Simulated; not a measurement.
Values are calculated unless marked as measured or tabulated.
The americium ion Am45+, 50 electrons, occupied as [Kr] 4d10 4f4.

Level of theory: Dirac Kohn-Sham, PBE, spin-unpolarised, spherical densities, finite nucleus; open shells fill j = l - 1/2 first; Fermi nuclear charge, rms radius 5.9048 fm (a radial shooting solver on a logarithmic mesh with Libxc functionals).

Energy parts (hartree):
part                       energy
total                 -29225.5508
kinetic                36662.1073
electron-nucleus      -72358.5457
Hartree                 6897.5528
exchange-correlation    -426.6652

Orbitals (lengths in bohr, moments of r in powers of bohr; <r^-3> diverges for s and p1/2; r(90%) holds 90 % of the orbital's charge):
orbital  occ.  eigenvalue (hartree)  r(90%)       <r^4>  <1/r>  <r^-3>
1s1/2       2             -4669.084  0.0242   1.652e-07  129.8       -
2s1/2       2             -941.3812  0.0853  0.00002203  33.07       -
2p1/2       2             -912.3680  0.0737  0.00001243  33.08       -
2p3/2       4             -747.1623  0.0878  0.00002480  23.66   39750
3s1/2       2             -292.8893   0.206   0.0007642  12.06       -
3p1/2       2             -279.5746   0.198   0.0006416  11.97       -
3p3/2       4             -240.7439   0.224    0.001047  9.487   10150
3d3/2       4             -219.7057   0.199   0.0006530  9.373    1807
3d5/2       6             -211.9530   0.206   0.0007491  8.889    1366
4s1/2       2             -122.7686   0.414     0.01278  5.451       -
4p1/2       2             -116.7032   0.413     0.01252  5.363       -
4p3/2       4             -105.0149   0.454     0.01842  4.516    3152
4d3/2       4             -95.48496   0.449     0.01716  4.379   550.9
4d5/2       6             -93.21070   0.460     0.01894  4.212   408.6
4f5/2       4             -81.42761   0.431     0.01416  4.018   110.4
4f7/2       0             -80.74486   0.435     0.01478  3.957   103.6

The highest occupied level is 4f5/2 at -2215.8 eV. Summed over all electrons, <r^2> = 2.740 bohr^2, which gives a Langevin (diamagnetic) susceptibility term of -2.17 x 10^-6 cm^3/mol.

Time and hardware: the calculation behind this took 0.1 s of wall time on one thread (processor not recorded).
